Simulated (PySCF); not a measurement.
Excitations are Tamm–Dancoff values on a coarser integration grid. The basis has no diffuse functions, so Rydberg states are missing or too high.

Cartesian coordinates (Å):
SMILES: O/[SiH]=[SiH]/[SiH3]
```xyz
10

O      2.9978     0.3664    -0.4545
Si     1.4217     0.5735    -0.0450
Si     0.0322    -0.8603     0.8728
Si    -1.9942    -0.0105     0.0754
H      3.2900    -0.5420    -0.5871
H      1.2719     2.0416     0.0989
H      0.3542    -2.1913     0.2636
H     -2.3511    -0.4354    -1.3046
H     -3.1123    -0.4178     0.9689
H     -1.9103     1.4757     0.1115
```
Charge 0, spin multiplicity 1.

Problem. Give the total energy, S1–T1 gap (TDA), S1 oscillator strength, T1 excitation (TDA) and HOMO–LUMO gap at the level PySCF with PBE-D3(BJ)/def2-TZVP // r2SCAN-D4/def2-TZVP.

Solution. 
The total energy is -25764.67 eV. The S1–T1 gap (TDA) is 1.94 eV, the S1 oscillator strength comes out as 0.008 and the T1 excitation (TDA) is 1.85 eV. The HOMO–LUMO gap comes out as 2.53 eV.
